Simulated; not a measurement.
Gas-phase electronic energies from the program, PBE0-D4/def2-TZVP geometries. CCSD(T)/CBS adds triple-zeta CCSD(T) − MP2 to the extrapolated MP2 energy (def2 sets, frozen cores). This one scheme is used for every species. DFT in def2-TZVPP. B3LYP here is the variant with VWN-RPA as its local correlation; programs differ in this. def2 core potentials past Kr. For Sn outer-core shells are correlated without core-valence functions, which leaves a few kJ/mol of doubt a bond. One conformer a species, not always the lowest.

`[CH3][SnH2][CH2][AlH2]` + H–F → `[CH3][SnH2][F]` + `[CH3][AlH2]`  (ligand exchange at the Sn–C bond)

Question: Is it downhill or uphill in electronic energy at CCSD(T)/CBS, and by how much? (Best estimate.)

Answer: Computed: Downhill: ΔE = -55.6 kJ/mol.

Question: What do these levels give: r2SCAN-D4, B3LYP-D4, ωB97X-V, ωB97M-V, B2PLYP, PBE, B3LYP, HF/def2-TZVPP, CCSD(T)/def2-TZVPP, MP2/def2-QZVPP, HF/CBS(def2), MP2/CBS(def2)? (Best estimate.)

Answer: Computed: r2SCAN-D4 -73.4, B3LYP-D4 -74.6, ωB97X-V -75.4, ωB97M-V -69.5, B2PLYP -74.9, PBE -72.5, B3LYP -86.2, HF/def2-TZVPP -91.9, CCSD(T)/def2-TZVPP -54.1, MP2/def2-QZVPP -49.6, HF/CBS(def2) -95.2, MP2/CBS(def2) -49.3 kJ/mol.

Largest T1 diagnostic among the species: 0.013.

In def2-TZVPP, CCSD(T) changes the Hartree–Fock value by +37.7 kJ/mol (the triples alone add +4.5 kJ/mol) and MP2 changes it by +44.1 kJ/mol. The D4 term adds +11.6 kJ/mol with B3LYP and +6.6 kJ/mol with PBE0; it sums over pairs of atoms, weighted by their polarisabilities, and B3LYP, whose exchange is more repulsive, gets the larger term.

Wall times of runs on species here (2 to 13 atoms): PBE0-D4/def2-TZVPP single point (4 runs), 0.15 to 3.8 s each on 2 to 4 threads; B97M-V/def2-TZVPP single point (3 runs), 0.45 to 7.5 s each on 2 threads; MP2/def2-QZVPP single point (2 runs), 14 to 28 s each on 2 to 4 threads; CCSD(T)/def2-QZVPP single point (2 runs), 0.75 s to 6.2 min each on 2 threads. The processor was Arm Neoverse V1 (where recorded). Some hosts were shared with other jobs. The program was a development build.
